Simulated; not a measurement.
Results of a calculation; reference values are marked as such.
All-electron atom: Si in [Ne] 3s1.5 3p2.5 (fractional occupations, a model configuration).

Level of theory: Dirac Kohn-Sham, LDA (Slater exchange, Perdew-Wang correlation), spin-unpolarised, spherical densities, point nucleus; open shells fill j = l - 1/2 first (a radial shooting solver on a logarithmic mesh with Libxc functionals).

Energy parts (eV):
part                      energy
total                  -7855.904
kinetic                 7871.051
electron-nucleus      -18777.651
Hartree                 3583.372
exchange-correlation    -532.677

Orbitals (lengths in bohr, moments of r in powers of bohr; <r^-3> diverges for s and p1/2; r(max) is where P^2 peaks):
[
 {"orbital": "1s1/2", "occ.": "2", "eigenvalue (eV)": "-1779.139", "<1/r>": "13.59", "<r^4>": "0.0007293", "<r^-3>": "-", "r(max)": "0.07284", "small-component weight": "2.44e-03"},
 {"orbital": "2s1/2", "occ.": "2", "eigenvalue (eV)": "-139.5263", "<1/r>": "2.573", "<r^4>": "0.2814", "<r^-3>": "-", "r(max)": "0.4559", "small-component weight": "3.46e-04"},
 {"orbital": "2p1/2", "occ.": "2", "eigenvalue (eV)": "-96.8148", "<1/r>": "2.468", "<r^4>": "0.2978", "<r^-3>": "-", "r(max)": "0.3860", "small-component weight": "3.27e-04"},
 {"orbital": "2p3/2", "occ.": "4", "eigenvalue (eV)": "-96.1681", "<1/r>": "2.455", "<r^4>": "0.3023", "<r^-3>": "47.95", "r(max)": "0.3876", "small-component weight": "3.25e-04"},
 {"orbital": "3s1/2", "occ.": "1.5", "eigenvalue (eV)": "-11.2543", "<1/r>": "0.6390", "<r^4>": "49.50", "<r^-3>": "-", "r(max)": "1.765", "small-component weight": "4.41e-05"},
 {"orbital": "3p1/2", "occ.": "2", "eigenvalue (eV)": "-4.4718", "<1/r>": "0.4958", "<r^4>": "158.1", "<r^-3>": "-", "r(max)": "2.119", "small-component weight": "2.85e-05"},
 {"orbital": "3p3/2", "occ.": "0.5", "eigenvalue (eV)": "-4.4378", "<1/r>": "0.4938", "<r^4>": "160.3", "<r^-3>": "2.546", "r(max)": "2.126", "small-component weight": "2.83e-05"}
]

The highest occupied level is 3p3/2 at -4.438 eV. Summed over all electrons, <r^2> = 33.68 bohr^2, which gives a Langevin (diamagnetic) susceptibility term of -26.7 x 10^-6 cm^3/mol.

Run time: the run behind this took 0.07 s (wall time) on one thread of Arm Neoverse V2. The host was shared with other jobs, which can slow a run.
